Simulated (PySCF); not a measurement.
Isomers of C7H5F3O. Method used: PBE0-D3(BJ)/def2-SVP geometry optimisation, gas phase (PySCF). Energies are electronic, without zero-point or thermal terms, for one conformer each. No frequencies were run at this level. Point groups hold within 0.08 Å.

Task: Order them by energy at this level, lowest first, and give relative energies in kcal/mol.
A. `[OH:1][c:2]1[cH:3][cH:4][c:5]([C:6]([F:7])([F:8])[F:9])[cH:10][cH:11]1` with H–O1–C2–C3 180° (4-(trifluoromethyl)phenol)
B. `[F:1][C:2]1=[C:3]([CH:4]([F:5])[F:6])[C@@H:7]2[CH:8]=[CH:9][C@H:10]1[O:11]2` with C2–C3–C4–F5 -114°
C. `[F:1][C:2]([F:3])([F:4])[O:5][c:6]1[cH:7][cH:8][cH:9][cH:10][cH:11]1` with C2–O5–C6–C7 -178°

Result: A (0.0), C (2.9), B (78.4).

As drawn, the lowest has an aromatic ring and an O–H bond, which the highest lacks; the highest has a C=C bond outside aromatic rings, which the lowest lacks.

```json
{"SMILES": "Oc1ccc(C(F)(F)F)cc1", "E (Eh)": "-643.38579", "E rel (kcal/mol)": "0.0", "dipole (D)": "3.37", "point group": "C1", "A, B, C (MHz)": "2847, 627.9, 564.8"}
{"SMILES": "FC(F)(F)Oc1ccccc1", "E (Eh)": "-643.38125", "E rel (kcal/mol)": "2.9", "dipole (D)": "2.00", "point group": "–", "A, B, C (MHz)": "2854, 675.9, 603.6"}
{"SMILES": "FC1=C(C(F)F)[C@@H]2C=C[C@H]1O2", "E (Eh)": "-643.26079", "E rel (kcal/mol)": "78.4", "dipole (D)": "2.16", "point group": "C1", "A, B, C (MHz)": "1741, 950.9, 809.0"}
```

Task: As an exercise, what shares would exp(−E/RT) give at 1000 K from these electronic energies alone (no entropy, no degeneracies)?

Result: RT = 1.987 kcal/mol: Oc1ccc(C(F)(F)F)cc1 80.8 %, FC(F)(F)Oc1ccccc1 19.2 %, FC1=C(C(F)F)[C@@H]2C=C[C@H]1O2 under 0.1 %.

Cost: 3 timed runs behind this (PBE0-D3(BJ)/def2-SVP geometry optimisation; inputs of 16 atoms) needed 58 s to 2.7 min of wall time each, on 1 to 2 threads of Intel Xeon 6975P-C or Intel Xeon Platinum 8581C (where recorded). Some hosts were shared, so the times are rough.
